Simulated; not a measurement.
Reactions of `C#C[SeH]`.

Isolated molecules relaxed with PBE0-D4/def2-TZVP; ΔE leaves out vibrations. CCSD(T)/CBS is the MP2 limit (def2-TZVPP, def2-QZVPP) plus CCSD(T) − MP2 in def2-TZVPP, frozen cores. This one scheme is used for every species, atoms too. Functionals use def2-TZVPP. Open shells (•) are unrestricted, without spin–orbit coupling. Spin–orbit coupling would lower the free atoms: a little for C; clearly for Se. Elements past krypton have def2 core potentials. For Ge, Se, Sn, Te outer-core shells are correlated without core-valence functions, so the limit isn't a true one: a few kJ/mol of doubt a bond, and 10 to 20 or more in all where bonds break to atoms. Scalar relativity is left out up to krypton. Each species was taken in one conformer, which may not be the lowest.

```
                                                       reaction  ωB97X-V (kcal/mol)  B2PLYP (kcal/mol)  CCSD/CBS(def2) (kcal/mol)
                               `C#C[SeH]` + H–F → `C#CF` + H₂Se                20.2               22.4                       24.3
                         `C#C[SeH]` + `O=CO` → `C#COC=O` + H₂Se                17.8               18.8                       19.4
                `C#C[SeH]` + `CC=C=N` → `CC([SeH])=C=N` + `C#C`                -0.3               -0.1                       -0.9
          `C#C[SeH]` + `[OH][SnH3]` → `[OH][SnH2][SeH]` + `C#C`               -29.7              -30.0                      -32.9
                `C#C[SeH]` + `[SiH3]S` → `S[SiH2][SeH]` + `C#C`               -24.3              -23.7                      -26.3
                        `C#C[SeH]` + CH₃NH₂ → `NC[SeH]` + `C#C`                 1.1                1.7                        0.1
`C#C[SeH]` + `B[CH2][GeH2][NH2]` → `B[CH2][GeH2][SeH]` + `C#CN`               -11.4              -10.3                      -10.1
 `C#C[SeH]` + `F[SiH](F)[SeH]` → `F[Si](F)([SeH])[SeH]` + `C#C`               -24.6              -23.5                      -26.0
              `C#C[SeH]` + `CC[TeH]` → `CC([SeH])[TeH]` + `C#C`                 1.5                2.1                       -0.3
                                 `C#C[SeH]` → 2 C• + 2 H• + Se•               442.5              441.2                      433.8
```

(1) Give the CCSD(T)/CBS values in the same order. (An estimate is asked.)

Largest T1 diagnostic: 0.016, for `O=CO`.

Answers

(1) Computed: 24.9, 19.6, -1.3, -32.6, -26.1, 0.1, -9.5, -26.0, -0.9, 444.8 kcal/mol.

Wall times of runs on species here (2 to 12 atoms): PBE0-D4/def2-TZVPP single point (22 runs), 0.15 to 8.5 s each on 2 to 4 threads; wB97X-V/def2-TZVPP single point (22 runs), 0.4 to 15 s each on 2 to 4 threads; CCSD(T)/def2-QZVPP single point (8 runs), 0.75 s to 8 min each on 2 to 4 threads, plus one NVIDIA H100 GPU for 2 of the runs; PBE0-D4/def2-TZVP relaxation (22 runs), 0.76 s to 2.1 min each on 2 to 4 threads; CCSD(T)/def2-TZVPP single point (22 runs), 0.25 s to 5.9 min each on 2 to 4 threads, plus one NVIDIA H100 GPU for one of the runs; PBE0-D4/def2-TZVP vibrational analysis (19 runs), 1.2 s to 4.3 min each on 2 to 4 threads. They ran on various AMD EPYC, Arm Neoverse and Intel Xeon processors (where recorded). Some hosts and some GPUs were shared, and the program was a development build.
